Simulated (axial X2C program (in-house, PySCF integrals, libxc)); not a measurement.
**Potential curves of RfN⁺, with spin–orbit coupling**

Computed with an axial X2C code built on PySCF integrals. Two-component (2c) means X2C with spin–orbit coupling and atomic mean-field two-electron Coulomb and Gaunt terms. Basis: Rf dyall-cv3z [15s16p12d9f4g], N dyall-av3z [7s7p3d2f] (cores contracted in-house); Gaussian nuclei, density fitting, unrestricted open shells. Masses: Rf 267 u (mass number), N 14.003 u.

State: Ω = 2 (⟨Sz⟩ = 0.98, ⟨Lz⟩ = 1.02 at BLYP). Energies in kJ/mol from the fragments at the same level (Rf+ + N). Fits are polynomials in 1 − R0/R over 0.85 to 1.23 times the lowest point R0.

```csv
R (Å),BLYP,PBE0
1.7813,-232.58,-216.93
1.8381,-259.00,-233.62
1.8950,-272.31,-237.57
1.9613,-275.13,-230.59
2.0276,-267.90,-215.53
2.1129,-248.62,-189.75
```

De is counted from the lowest determinant-based energies of the atoms at the same level, without counterpoise correction. Density functionals use the spin component along the axis (collinear). Without a current term, density functionals place determinants with orbital angular momentum somewhat too high. The state is one determinant with fixed occupations, lowest in a PBE0 search at one distance only: followed along the bond, the spin-free determinant M_S = 1, Λ = 0 reaches 0.19 eV lower at PBE0, so the state shown is not the lowest. With several unpaired electrons one determinant need not be a pure state. A state of lower Ω lies just above, and one determinant can place such states too high, so the state shown need not be the lowest. The search has Ω = 0 only 0.00 eV up. Open-shell Ω = 0 determinants with evenly filled partner blocks cannot be reached by this program, so the Ω shown need not be the lowest component. At some level and bond length an empty orbital lies below a filled one. The determinant is spin-polarised beyond a pure state at some levels (its spin-free form has ⟨S²⟩ too high), which makes Re and μ there less reliable.

Problem. What are Re, ωe and De at the BLYP level?

Solution. At BLYP, 2c: Re = 1.944 Å, ωe ≈ 725 cm⁻¹, De = 2.86 eV to Rf+ + N; Be follows as 0.335 cm⁻¹.

Problem. Fit the PBE0 curve near its minimum: give the equilibrium distance, the harmonic wavenumber and the well depth.

Solution. At PBE0, 2c: Re = 1.887 Å, ωe ≈ 795 cm⁻¹, De = 2.46 eV to Rf+ + N; Be follows as 0.356 cm⁻¹.

Of two timed runs behind this (inputs of 2 atoms), the shorter needed 3.8 s of wall time and the longer 13 s, on one thread of Arm Neoverse V1. The hosts were shared with other jobs.
